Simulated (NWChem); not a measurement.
System: C₂H₈BFO; SMILES of its parts FB(C)C.O

Excerpt of the output:

```
             Northwest Computational Chemistry Package (NWChem) 7.3.0
             --------------------------------------------------------

                             Geometry "geometry" -> ""
                             -------------------------

 Output coordinates in angstroms (scale by  1.889725989 to convert to a.u.)

  No.       Tag          Charge          X              Y              Z
 ---- ---------------- ---------- -------------- -------------- --------------
    1 B                    5.0000     0.00694900     0.22776600     0.12891700
    2 F                    9.0000    -0.00743700    -0.22440100     1.44178900
    3 C                    6.0000     1.40742900     0.80716400    -0.35669100
    4 H                    1.0000     2.26542300     0.18468700    -0.04781900
    5 H                    1.0000     1.56099200     1.79542400     0.10871500
    6 H                    1.0000     1.46003700     0.95337000    -1.44675600
    7 C                    6.0000    -1.35587900     0.88961300    -0.35853100
    8 H                    1.0000    -2.24990500     0.31936400    -0.05097600
    9 H                    1.0000    -1.39817800     1.03895100    -1.44862400
   10 H                    1.0000    -1.45093500     1.88517400     0.10693700
   11 O                    8.0000    -0.04060300    -1.38193100    -0.68676200
   12 H                    1.0000    -0.82413100    -1.81842000    -0.32273200
   13 H                    1.0000     0.71282200    -1.86563700    -0.31878800

 Effective nuclear repulsion energy (a.u.)     185.6958024688

  pbe96 is a nonlocal functional; adding pw91lda local functional.
                              NWChem Property Module
                              ----------------------

  itol2e modified to match energy
  convergence criterion.

                                 NWChem DFT Module
                                 -----------------

 Summary of "ao basis" -> "ao basis" (spherical)
 ------------------------------------------------------------------------------
       Tag                 Description            Shells   Functions and Types
 ---------------- ------------------------------  ------  ---------------------
 B                          pcsseg-1                 7       17   3s3p1d
 F                          pcsseg-1                 7       17   3s3p1d
 C                          pcsseg-1                 7       17   3s3p1d
 H                          pcsseg-1                 3        5   2s1p
 O                          pcsseg-1                 7       17   3s3p1d

  itol2e modified to match energy
  convergence criterion.

            General Information
            -------------------
          SCF calculation type: DFT
          Wavefunction type:  closed shell.
          No. of atoms     :    13
          No. of electrons :    42
           Alpha electrons :    21
            Beta electrons :    21
          Charge           :     0
          Spin multiplicity:     1
          Use of symmetry is: off; symmetry adaption is: off
          Maximum number of iterations: 150
          AO basis - number of functions:   125
                     number of shells:    59
          Convergence on energy requested:  1.00D-07
          Convergence on density requested:  1.00D-05
          Convergence on gradient requested:  5.00D-04

              XC Information
              --------------
          PerdewBurkeErnzerhof Exchange Functional  1.000
            Perdew 1991 LDA Correlation Functional  1.000 local
           PerdewBurkeErnz. Correlation Functional  1.000 non-local

[...]

          -----------------------------------------
          Chemical Shielding Tensors (GIAO, in ppm)
          -----------------------------------------

                                NWChem CPHF Module
                                ------------------

  scftype          =     RHF
  nclosed          =       21
  nopen            =        0
  variables        =     2184
  # of vectors     =        3
  tolerance        = 0.10D-03
  level shift      = 0.00D+00
  max iterations   =       50
  max subspace     =       30

 SCF residual:    3.0635442002604426E-005

Iterative solution of linear equations
  No. of variables     2184
  No. of equations        3
  Maximum subspace       30
        Iterations       50
       Convergence  1.0D-04

   iter   nsub   residual    time
   ----  ------  --------  ---------
     1      3    1.47D-05      59.4

      Atom:    1  B
        Diamagnetic
    193.6953     -0.3228     -0.1002
     -0.3228    182.7787     -3.5563
     -0.1002     -3.5563    185.8267

        Paramagnetic
   -108.8992     -0.1060      0.6020
     -0.1060   -112.1933     20.1630
      0.6020     20.1630   -126.0484

        Total Shielding Tensor
     84.7961     -0.4288      0.5017
     -0.4288     70.5855     16.6068
      0.5017     16.6068     59.7783

           isotropic =      71.7200
          anisotropy =      19.6336

          Principal Components and Axis System
                 1           2           3
               84.8090     82.6444     47.7065

      1         0.9996      0.0241     -0.0177
      2        -0.0299      0.8086     -0.5875
      3         0.0002      0.5878      0.8090

      Atom:    2  F
        Diamagnetic
    466.0954      0.2402     -0.1693
      0.2402    474.0838     -5.0918
     -0.1693     -5.0918    493.0327

        Paramagnetic
   -280.0032      6.4453      1.7256
      6.4453    -61.5105     58.9339
      1.7256     58.9339   -233.1630

        Total Shielding Tensor
    186.0922      6.6856      1.5563
      6.6856    412.5734     53.8421
      1.5563     53.8421    259.8697

           isotropic =     286.1784
          anisotropy =     215.4931

          Principal Components and Axis System
                 1           2           3
              429.8405    242.7998    185.8950

      1         0.0281     -0.0094      0.9996
      2         0.9529     -0.3020     -0.0296
      3         0.3021      0.9533      0.0005

      Atom:    3  C
        Diamagnetic
    256.4724      1.6941     -0.6264
      1.6941    252.4890     -0.6686
     -0.6264     -0.6686    251.7783

        Paramagnetic
    -69.9596      1.7976     -3.1139
      1.7976    -82.2128     -0.7657
     -3.1139     -0.7657    -80.7744

        Total Shielding Tensor
    186.5128      3.4917     -3.7403
      3.4917    170.2762     -1.4344
     -3.7403     -1.4344    171.0039

           isotropic =     175.9309
          anisotropy =      18.3205

          Principal Components and Axis System
                 1           2           3
              188.1446    170.5123    169.1359

      1         0.9527      0.2993     -0.0527
      2         0.2042     -0.5024      0.8402
      3        -0.2250      0.8112      0.5397

      Atom:    4  H
        Diamagnetic
     37.8479     -4.8166      2.3911
     -4.8166     29.0296     -1.9577
      2.3911     -1.9577     25.5850

        Paramagnetic
     -2.0231      2.4446     -1.0958
      2.4446      1.2620      1.2014
     -1.0958      1.2014      3.0918

        Total Shielding Tensor
     35.8248     -2.3720      1.2953
     -2.3720     30.2916     -0.7564
      1.2953     -0.7564     28.6768

           isotropic =      31.5977
          anisotropy =       8.0524

          Principal Components and Axis System
                 1           2           3
               36.9660     29.4753     28.3518

      1         0.9212      0.3814     -0.0775
      2        -0.3473      0.8955      0.2785
      3         0.1756     -0.2296      0.9573

      Atom:    5  H
        Diamagnetic
     27.6304      4.3111      0.8386
      4.3111     37.1398      4.7305
      0.8386      4.7305     26.0910

        Paramagnetic
      2.0717     -1.9605      0.0055
     -1.9605     -2.1657     -2.1672
      0.0055     -2.1672      2.5127

        Total Shielding Tensor
     29.7021      2.3505      0.8441
      2.3505     34.9741      2.5633
      0.8441      2.5633     28.6037

           isotropic =      31.0933
          anisotropy =       8.5016

          Principal Components and Axis System
                 1           2           3
               36.7610     28.8187     27.7002

      1         0.3335      0.9427     -0.0120
      2         0.8890     -0.3187     -0.3289
      3         0.3139     -0.0990      0.9443

      Atom:    6  H
        Diamagnetic
     27.3372      1.4573     -2.7506
      1.4573     25.5298     -3.1229
     -2.7506     -3.1229     38.5991

        Paramagnetic
      2.3803     -0.6690      1.0771
     -0.6690      2.8255      1.2029
      1.0771      1.2029     -3.2959

        Total Shielding Tensor
     29.7176      0.7883     -1.6735
      0.7883     28.3553     -1.9200
     -1.6735     -1.9200     35.3032

           isotropic =      31.1254
          anisotropy =       7.7638

          Principal Components and Axis System
                 1           2           3
               36.3012     29.2931     27.7818

      1        -0.2666      0.9382     -0.2207
      2        -0.2513      0.1534      0.9557
      3         0.9305      0.3103      0.1948

      Atom:    7  O
        Diamagnetic
    389.7498     -0.0664     -0.0084
     -0.0664    387.4709     -1.8876
     -0.0084     -1.8876    370.4540

        Paramagnetic
   -166.3918      1.5446      0.7025
      1.5446   -111.7992     22.1241
      0.7025     22.1241   -151.8084

        Total Shielding Tensor
    223.3580      1.4782      0.6941
      1.4782    275.6717     20.2365
      0.6941     20.2365    218.6456

[...]
```

Level: PBE/pcSseg-1, GIAO. Geometry: optimised at PBE0/def2-SVP. Not confirmed as a minimum by frequencies. The output numbers the shielded atoms by their place in the input's list. The printed shielding anisotropy is the first printed principal value minus the mean of the other two.

Problem. Which NWChem input produces such a log?

Solution. This is not unique; one that fits is the input that was run:
```
start job
memory heap 200 mb stack 900 mb global 1100 mb
geometry units angstroms noautosym nocenter noautoz
  B      0.006949     0.227766     0.128917
  F     -0.007437    -0.224401     1.441789
  C      1.407429     0.807164    -0.356691
  H      2.265423     0.184687    -0.047819
  H      1.560992     1.795424     0.108715
  H      1.460037     0.953370    -1.446756
  C     -1.355879     0.889613    -0.358531
  H     -2.249905     0.319364    -0.050976
  H     -1.398178     1.038951    -1.448624
  H     -1.450935     1.885174     0.106937
  O     -0.040603    -1.381931    -0.686762
  H     -0.824131    -1.818420    -0.322732
  H      0.712822    -1.865637    -0.318788
end
basis spherical
  * library pcsseg-1
end
dft
  xc xpbe96 cpbe96
  iterations 150
end
property
  shielding 8 1 2 3 4 5 6 11 12
end
task dft property
```
